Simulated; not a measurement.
System: C₃H₇S (charge -1, singlet). It need not be the lowest isomer of its formula. Whether it binds its extra electron was not tested at this geometry. 
Structure (B3LYP-D3(BJ)/def2-TZVP minimum search):
SMILES: CCC[S-]
```xyz
11

C     -2.3713     0.2401    -0.1357
C     -0.9400     0.3721     0.3962
C      0.1109    -0.3115    -0.4817
S      1.8193    -0.1581     0.1464
H     -2.6641    -0.8118    -0.2176
H     -3.1016     0.7381     0.5118
H     -2.4606     0.6789    -1.1349
H     -0.6695     1.4280     0.4939
H     -0.8713    -0.0503     1.4035
H      0.0318     0.1144    -1.4934
H     -0.1709    -1.3709    -0.5795
```
Charge -1, spin multiplicity 1.

Total electronic energies in hartree. Valence correlation only, unless marked. Spin-orbit coupling is left out. Non-relativistic. CBS(X,Y): correlation extrapolated as X^-3; Hartree-Fock from the larger set. [CCSD(T)-MP2]/basis is that difference in the basis named.

```csv
level,program,energy (Eh)
HF/cc-pVTZ,unnamed code,-515.26637
PBE-D3(BJ)/def2-TZVPD,unnamed code + dftd3,-516.47396
BLYP-D3(BJ)/def2-TZVPD,unnamed code + dftd3,-516.74854
r2SCAN/def2-TZVPD,unnamed code,-516.70229
B97M-V/def2-TZVPD,unnamed code,-516.70850
LC-wPBE/def2-TZVPD,unnamed code,-516.62080
wB97M-V/def2-TZVPD,unnamed code,-516.71278
CCSD(T)/cc-pV(T+d)Z,unnamed code,-516.06638
"RI-MP2/CBS(aug-cc-pV(T+d)Z,aug-cc-pV(Q+d)Z)+[CCSD(T)-MP2]/aug-cc-pV(T+d)Z",unnamed code,-516.1737
```

Totals of different functionals don't rank their quality; only differences between species are comparable.
